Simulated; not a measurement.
Input (CAM-B3LYP/def2-TZVPD):

Input:
```yaml
crystal:
  periodic: [false, false, false]
  atoms:
    - {symbol: Mg, position_ang: [-0.00000000, -0.00000000, -1.24137164]}
    - {symbol: Cl, position_ang: [0.00000000, 0.00000000, 0.87626233]}
basis:
  gaussian:
    orbitals: def2-TZVPD
hamiltonian:
  xc: {name: CAM-B3LYP}
magnetization: {spin_polarized: true, initial_magnetization: 1}
```

Output:

```
WARN dft: RAYON_NUM_THREADS=1 ignored (pool sized by the plan → 1); use --threads N
Functional definition: CAM-B3LYP
integrals: 0.02 GiB planned
604 factors; their error is unknown
integrals: 0.06 GiB planned
195 factors; integrals over basis functions are off by at most 2.7e-5 eV
mean field: 0.31 GiB planned
mean field evaluation 1: about -17967.8198 eV, gradient 1.3e1 eV
mean field evaluation 2: about -17968.2507 eV, gradient 1.4e1 eV
mean field evaluation 4: about -17969.0182 eV, gradient 3.7e-1 eV
mean field evaluation 8: about -17969.0719 eV, gradient 5.7e-2 eV
mean field evaluation 16: about -17969.0719 eV, gradient 3.3e-5 eV
mean field -17969.07192582 eV, -660.3512133996 hartree, gradient 3.3e-5 eV, S^2 0.750596; 0 other end points of the search recorded, 0 dependent functions left out
reference -17969.07202057 eV, -660.3512168814 hartree; 15, 14 occupied and 66, 67 virtual orbitals, 604 factors
Total energy: -17969.07202057 eV, -660.3512168814 hartree
```
